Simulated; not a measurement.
Consider the ligand exchange at the Si–O bond: `O[Si]O[SiH3]` + CH₃SH → `CS[Si]O[SiH3]` + H₂O.

Calculated with an electronic-structure code (gas phase, PBE0-D4/def2-TZVP geometries, no zero-point term in ΔE). CCSD(T)/CBS is the MP2 limit (def2-TZVPP, def2-QZVPP) plus CCSD(T) − MP2 in def2-TZVPP, frozen cores. This one scheme is used for every species. DFT in def2-TZVPP. One conformer a species, not always the lowest.

Q: Is it downhill or uphill in electronic energy at CCSD(T)/CBS, and by how much? (Estimate.)

A: the program gave: Uphill: ΔE = +45.1 kJ/mol.

Q: What do these levels give: CAM-B3LYP, HF/def2-SVP, CCSD/def2-SVP, CCSD(T)/def2-SVP, SCS-MP2/def2-TZVPP, CCSD/CBS(def2)? (Estimate.)

A: Computed: CAM-B3LYP 64.5, HF/def2-SVP 61.6, CCSD/def2-SVP 52.5, CCSD(T)/def2-SVP 48.6, SCS-MP2/def2-TZVPP 54.4, CCSD/CBS(def2) 50.7 kJ/mol.

Largest T1 diagnostic among the species: 0.014.

From PBE to PBE0 (25 % exact exchange), in def2-TZVPP and without D4, ΔE moves by +3.8 kJ/mol. At CCSD(T), def2-SVP lies +3.4 kJ/mol from the extrapolated value and def2-TZVPP +5.3 kJ/mol. The D4 term adds −11.0 kJ/mol with B3LYP and −6.3 kJ/mol with PBE0; it sums over pairs of atoms, weighted by their polarisabilities, and B3LYP, whose exchange is more repulsive, gets the larger term.

B3LYP here is the variant with VWN-RPA as its local correlation; programs differ in this.

Wall-clock times of runs on species here (3 to 11 atoms): PBE0-D4/def2-TZVPP single point (4 runs), 0.2 to 3.2 s each; PBE0-D4/def2-TZVP vibrational analysis (4 runs), 0.8 s to 2.1 min each. They ran on 2 to 4 threads of various AMD EPYC and Intel Xeon processors (where recorded). Some hosts were shared with other jobs. The program was a development build.
